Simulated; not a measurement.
The gradient vanishes at this geometry of Ge3H4 (point group C1).

```xyz
7

Ge     0.4130     1.4481     1.3051
Ge    -0.8187    -0.3458     0.1763
Ge     1.8566     0.0574    -0.1390
H      1.0059     1.5673    -0.4357
H     -1.1613    -1.6409     0.9316
H     -1.7646    -0.1501    -1.0217
H      0.4692    -0.9361    -0.8168
```
Charge 0, spin multiplicity 1.

### Question
Minimum or saddle, according to PBE0/def2-TZVP, restricted as run?

### Answer
Minimum. Harmonic wavenumbers (cm⁻¹): 199, 218, 277, 374, 385, 414 (the lowest ones).
